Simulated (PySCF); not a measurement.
**Telling isomers of C₈H₁₄OSi apart by NMR**

PySCF 2.14 calculation with NMR shieldings at PBE0/pcSseg-1/GIAO and GFN2-xTB geometry; fast rotation and ring inversion assumed for equivalent nuclei, a single conformation, relativity neglected, in vacuum.

Shifts are taken against calculated references (same method and geometry level): ¹H (31.72 ppm) and ¹³C (186.93 ppm) vs TMS. Where no couplings were computed, multiplicities follow the n + 1 count of equivalent neighbours, and m marks all less simple cases (inequivalent or close neighbours, rings, F or P nearby). Shifts are as computed. Against solution values, carbons near 30 ppm lie about +3 ppm off and those near 130 ppm about +5 ppm. Of 1211 compounds with measured shifts, 218 miss one by over three times the rms of a fit or turn the order of signals round; such compounds aren't used in these exercises.

(1) Tabulate the signals of `C#C[Si@]1(C)C[C@H](OCC)C1`, `C=C(C)[C@@H]1C[SiH2][C@@H]1C(C)=O`, `CC(=O)[C@@H]1C[C@@]1([SiH3])C1CC1` and their relative energies.

(2) What is the quickest way to tell C#C[Si@]1(C)C[C@H](OCC)C1 from CC(=O)[C@@H]1C[C@@]1([SiH3])C1CC1?

(3) What is the quickest way to tell C#C[Si@]1(C)C[C@H](OCC)C1 from C=C(C)[C@@H]1C[SiH2][C@@H]1C(C)=O?

(4) What is the quickest way to tell C=C(C)[C@@H]1C[SiH2][C@@H]1C(C)=O from CC(=O)[C@@H]1C[C@@]1([SiH3])C1CC1?

Answers

(1) 
```json
{"SMILES": "C#C[Si@]1(C)C[C@H](OCC)C1", "carbon types": "1×C 2×CH 3×CH2 2×CH3", "δC": "103.9, 91.6, 74.4, 67.1, 28.3, 18.1, -0.1", "δH": "3.93 (m, 1H), 3.42 (q, 2H), 2.06 (s, 1H), 1.84 (m, 2H), 1.82 (m, 2H), 1.26 (t, 3H), 0.40 (s, 3H)", "E rel. (kcal/mol)": "17.4"}
{"SMILES": "C=C(C)[C@@H]1C[SiH2][C@@H]1C(C)=O", "carbon types": "2×C 2×CH 2×CH2 2×CH3", "δC": "219.5, 161.4, 115.5, 50.3, 41.9, 37.6, 27.1, 13.4", "δH": "5.22 (br s, 1H), 4.89 (br s, 1H), 4.69 (m, 1H), 4.46 (m, 1H), 3.37 (m, 1H), 3.17 (m, 1H), 2.34 (m, 1H), 2.11 (s, 3H), 2.07 (s, 3H), 1.33 (m, 1H)", "E rel. (kcal/mol)": "0.0"}
{"SMILES": "CC(=O)[C@@H]1C[C@@]1([SiH3])C1CC1", "carbon types": "2×C 2×CH 3×CH2 1×CH3", "δC": "218.8, 32.8, 31.1, 30.0, 22.8, 17.5, 7.1, 1.3", "δH": "4.28 (s, 3H), 2.26 (s, 3H), 1.44 (m, 1H), 1.39 (m, 1H), 1.31 (m, 1H), 0.81 (m, 1H), 0.57 (m, 1H), 0.16 (m, 1H), -0.05 (m, 1H), -0.29 (m, 1H)", "E rel. (kcal/mol)": "12.2"}
```

Energies are electronic energies at PBE0/pcSseg-1 on these geometries, without zero-point or thermal terms, each for the one conformer computed, which needn't be the lowest.

(2) Count the carbon signals: 7 against 8. The first has a terminal alkyne carbon (CH) at 103.9 ppm, the second a ketone carbonyl carbon (C) at 218.8 ppm.

(3) Count the carbon signals: 7 against 8. The first has an alkyne carbon (C) at 91.6 ppm, the second a ketone carbonyl carbon (C) at 219.5 ppm. Their most deshielded carbons lie at 103.9 and 219.5 ppm. In the proton spectra the most deshielded non-exchanging signals are 3.93 (m, 1H) and 5.22 (br s, 1H).

(4) Both give the same number of carbon signals, but DEPT or the intensities differ. The first has a terminal =CH2 carbon at 115.5 ppm, the second a three-membered-ring carbon (C) at 22.8 ppm. Their most deshielded carbons lie at 219.5 and 218.8 ppm. In the proton spectra the most deshielded non-exchanging signals are 5.22 (br s, 1H) and 4.28 (s, 3H).

Run times: 3 timed runs behind this (PBE0/pcSseg-1 NMR shielding; inputs of 24 atoms) took 2.2 to 4.1 min of wall time each, on one thread of Arm Neoverse N1 or Intel Xeon at 2.5 GHz. The hosts were shared, so the times are rough.
